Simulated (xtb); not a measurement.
xtb input:

```bash
xtb mol.xyz --gfn 1 --sp --chrg -1 --uhf 0
```
mol.xyz:
```
3

Ga     1.06284164    -0.19159123    -0.35720940
Br    -0.61806743     1.64249970    -1.11577861
Br    -0.32330659    -1.47280461     1.43216408
```

Task: Predict the final energy.

Result: -9.43987 Eh (GFN1-xTB).
